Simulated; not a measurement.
C2H5S, doublet, geometry from GFN2-xTB.

Here is a job for the program.
Input:
```yaml
crystal:
  periodic: [false, false, false]
  atoms:
    - {symbol: C, position_ang: [1.61539525, 0.63943463, -0.03512315]}
    - {symbol: C, position_ang: [0.21878868, 0.89346518, 0.00021965]}
    - {symbol: S, position_ang: [-0.81137019, -0.79030408, 0.02102048]}
    - {symbol: H, position_ang: [-1.99136572, -0.17871072, -0.04841009]}
    - {symbol: H, position_ang: [-0.12927624, 1.36835515, 0.91318129]}
    - {symbol: H, position_ang: [-0.17336809, 1.36397293, -0.89715921]}
    - {symbol: H, position_ang: [2.16151512, 0.45934979, 0.87196639]}
    - {symbol: H, position_ang: [2.10931445, 0.43449933, -0.96648507]}
basis:
  gaussian:
    orbitals: 6-31G
magnetization: {spin_polarized: true, initial_magnetization: 1}
correlation: {method: bccd_t}
```

Question: What does this run give for the coupled-cluster correlation energy (without the perturbative part), number of basis functions, total energy, MP2 correlation energy?

Answer: 
| Item | Result |
|---|---|
| coupled-cluster correlation energy (without the perturbative part) | -0.2536 Eh |
| number of basis functions | 41 |
| total energy | -476.2951 Eh |
| MP2 correlation energy | -0.2148 Eh |
